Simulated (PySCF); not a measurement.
Isomers of C5H10O3S, from PySCF, PBE0-D3(BJ)/def2-SVP geometry optimisation, gas phase. One conformer each, no zero-point energy, no frequencies.

Question: Which is lower in electronic energy at this level?
A. `[CH3:1][CH2:2][CH2:3][C@@H:4]1[CH2:5][O:6][S@:7](=[O:8])[O:9]1` with C1–C2–C3–C4 179°, C2–C3–C4–C5 49°, C3–C4–C5–O6 -90°, C4–C5–O6–S7 -29°, C5–O6–S7–O8 123°, O6–S7–O9–C4 11°: A = 2166, B = 1076, C = 910.3 MHz, dipole 3.64 D
B. `[CH3:1][CH2:2][O:3][S:4](=[O:5])(=[O:6])[CH:7]1[CH2:8][CH2:9]1` with C1–C2–O3–S4 -155°, C2–O3–S4–O5 25°, O3–S4–C7–C8 -76°: A = 2580, B = 945.2, C = 851.6 MHz, dipole 4.21 D

Answer: A. That is `CCC[C@@H]1CO[S@](=O)O1`, 24.5 kcal/mol below the other.

```csv
SMILES,mapped SMILES,E (Eh),relative (kcal/mol),relative (kJ/mol),dipole (D)
CCC[C@@H]1CO[S@](=O)O1,[CH3:1][CH2:2][CH2:3][C@@H:4]1[CH2:5][O:6][S@:7](=[O:8])[O:9]1,-819.32616,0.0,0.0,3.64
CCOS(=O)(=O)C1CC1,[CH3:1][CH2:2][O:3][S:4](=[O:5])(=[O:6])[CH:7]1[CH2:8][CH2:9]1,-819.28704,24.5,102.7,4.21
```

As drawn, the higher has a three-membered ring, which the lower lacks.

Cost: of two timed runs behind this (PBE0-D3(BJ)/def2-SVP geometry optimisation; inputs of 19 atoms), the shorter took 3.3 min of wall time and the longer 6.1 min, on one thread (processor not recorded).
